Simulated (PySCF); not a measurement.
**Calibrating a computed gas-phase acidity (ΔG)**

Energies: ωB97X-D3(BJ)/ma-def2-SVP (PySCF, density fitting, integration grid level 2) on PBE0-D3(BJ)/ma-def2-SVP structures. Thermal corrections: GFN2-xTB frequencies, unscaled, ideal gas at 298.15 K and 1 bar, quasi-RRHO entropy. These were taken at the GFN2-xTB minima.

```
                                                                 molecule  computed / kJ/mol  measured / kJ/mol
   3-(trifluoromethyl)benzoic acid, `O=C(O)c1cccc(C(F)(F)F)c1` (C8H5F3O2)               1362               1361
2,2,3,3,4,4,4-heptafluoro-1-butanol, `OCC(F)(F)C(F)(F)C(F)(F)F` (C4H3F7O)               1460               1437
                 4-methylbenzotrifluoride, `Cc1ccc(C(F)(F)F)cc1` (C8H7F3)               1518                  ?
                 3-methylbenzotrifluoride, `Cc1cccc(C(F)(F)F)c1` (C8H7F3)               1540               1515
                                    `FC(F)(F)c1ccc(C(F)(F)F)cc1` (C8H4F6)               1549               1534
                                3-fluoroanisole, `COc1cccc(F)c1` (C7H7FO)               1560               1556
```

Problem. Fit a straight line to the complete rows and predict the measured value of 4-methylbenzotrifluoride, `Cc1ccc(C(F)(F)F)cc1` (C8H7F3).

Solution. measured = 56.2 + 0.9533·computed (5 points, rms 9 kJ/mol, correlation 0.992). At 1518 this gives 1503 kJ/mol; the measured value is 1505 kJ/mol, so the fit is off by 2.

Measured values: NIST Chemistry WebBook, evaluated or the median of agreeing entries.

3-methylbenzotrifluoride: the gap is larger than usual, and may come from another state, site, conformer or species, from the functional or basis, or from an outlying measurement.

Time and hardware: 6 timed runs behind this (inputs of 15 to 18 atoms) took 15 to 82 min of wall time each (median 18 min), on one thread of Arm Neoverse N1 or Arm Neoverse V1. The hosts were shared with other jobs.
